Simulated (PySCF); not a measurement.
Distorted geometries of Th(NH2)4

Th(NH2)4 (singlet). PySCF 2.14.0, RKS PBE0, Th Stuttgart RSC 1997 with ECP60, N def2-SVP, H def2-SVP; non-relativistic Hamiltonian with scalar-relativistic core potentials where named; density fitting; no spin-orbit coupling. Relaxed geometry:

```xyz
13

Th    0.0001    0.0000    0.0000
N     1.2932    1.3424    1.2970
H     2.1242    1.0608    1.8170
H     1.2057    2.3517    1.4176
N    -1.2929   -1.2971    1.3424
H    -1.2058   -1.4174    2.3516
H    -2.1244   -1.8167    1.0608
N     1.2932   -1.3424   -1.2970
H     1.2057   -2.3517   -1.4176
H     2.1242   -1.0608   -1.8170
N    -1.2929    1.2971   -1.3424
H    -2.1244    1.8167   -1.0608
H    -1.2058    1.4174   -2.3516
```

**Question.** Order these distorted geometries by energy above the relaxed one, lowest first.
A.
```xyz
13

Th    0.1137   -0.0423   -0.0026
N     1.3354    1.4583    1.2954
H     2.0121    1.0386    1.8018
H     1.2705    2.3403    1.4535
N    -1.3051   -1.1938    1.2697
H    -1.0995   -1.4791    2.3910
H    -2.2751   -1.9395    1.1060
N     1.3133   -1.3416   -1.2331
H     1.2429   -2.3402   -1.4368
H     2.0155   -1.0233   -1.8246
N    -1.2740    1.2839   -1.3831
H    -2.1608    1.7938   -1.0190
H    -1.1889    1.4449   -2.4183
```
B.
```xyz
13

Th    0.0325    0.0220   -0.0447
N     1.2593    1.3443    1.2932
H     2.1184    1.0404    1.8191
H     1.2388    2.3704    1.3907
N    -1.3217   -1.2724    1.3651
H    -1.1896   -1.3858    2.3516
H    -2.1286   -1.8494    1.1243
N     1.2928   -1.3216   -1.3115
H     1.2368   -2.3529   -1.3879
H     2.1654   -1.0827   -1.8243
N    -1.3161    1.2681   -1.3731
H    -2.1514    1.8130   -1.0452
H    -1.2365    1.4067   -2.3575
```
C.
```xyz
13

Th   -0.0460    0.1386    0.0074
N     1.2238    1.1037    1.0897
H     1.9475    0.9036    1.8469
H     1.4637    2.4386    1.5982
N    -1.3210   -1.4424    1.2693
H    -1.1262   -1.2941    2.1538
H    -2.1714   -1.8717    1.0553
N     1.2833   -1.2398   -1.2466
H     1.0773   -2.4306   -1.3906
H     2.2177   -1.1817   -1.7363
N    -1.2454    1.2209   -1.2969
H    -2.1296    1.9610   -1.1839
H    -1.1737    1.6939   -2.1663
```

**Answer.** B (0.14 eV), A (2.12 eV), C (5.67 eV).

**Question.** Which forces (eV/Å) act in the one that lies 0.14 eV up?

**Answer.** 
```
Th  -1.27 -0.49  0.79
N    1.34  0.37  0.73
H   -1.01  0.30 -0.59
H   -0.07 -0.43 -0.01
N    0.40  0.42 -1.32
H    0.14 -0.03  0.86
H    0.05  0.09 -0.09
N    1.11 -0.83 -0.75
H   -0.11  0.58  0.08
H   -0.65 -0.05  0.37
N   -0.86  0.51  1.41
H    0.95 -0.63 -0.42
H   -0.02  0.18 -1.07
```
Forces carry noise of the integration grid, about 0.01 to 0.03 eV/Å.

Time and hardware: 4 timed runs behind this (inputs of 13 atoms) took 7.7 s to 2.3 min of wall time each, on 4 threads of Arm Neoverse V2. The hosts were shared with other jobs.
